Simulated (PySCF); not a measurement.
## Radial density of Cf⁶⁹⁺ (californium, charge +69)

BP86, [Ar] 3d10 4s1, 2S determinant. All numbers are calculated (PySCF 2.14, the spin-free X2C one-electron Hamiltonian (Gaussian nucleus), in an uncontracted even-tempered set (17 s from 12 bohr⁻², ratio 2.5; 14 p from 16 bohr⁻², ratio 2.5; 7 d from 28 bohr⁻², ratio 2.5; 4 f from 69 bohr⁻², ratio 2.7; 4 g from 100 bohr⁻², ratio 2.7)).

```json
{"r (bohr)": "0.0155", "4πr²ρ (e/bohr)": "122.1", "4πr²(ρα − ρβ)": "0.0287"}
{"r (bohr)": "0.0261", "4πr²ρ (e/bohr)": "160.1", "4πr²(ρα − ρβ)": "0.9419"}
{"r (bohr)": "0.0439", "4πr²ρ (e/bohr)": "183.7", "4πr²(ρα − ρβ)": "0.6233"}
{"r (bohr)": "0.0739", "4πr²ρ (e/bohr)": "137.3", "4πr²(ρα − ρβ)": "0.8152"}
{"r (bohr)": "0.124", "4πr²ρ (e/bohr)": "156.7", "4πr²(ρα − ρβ)": "1.2030"}
{"r (bohr)": "0.209", "4πr²ρ (e/bohr)": "38.84", "4πr²(ρα − ρβ)": "3.7082"}
{"r (bohr)": "0.352", "4πr²ρ (e/bohr)": "2.854", "4πr²(ρα − ρβ)": "2.4946"}
{"r (bohr)": "0.592", "4πr²ρ (e/bohr)": "0.02870", "4πr²(ρα − ρβ)": "0.0286"}
```

Densities and radii are taken from the X2C orbitals without a picture-change correction, which distorts them close to the nucleus.

Spin-orbit coupling, which splits the p, d and f shells strongly at this Z, is absent.
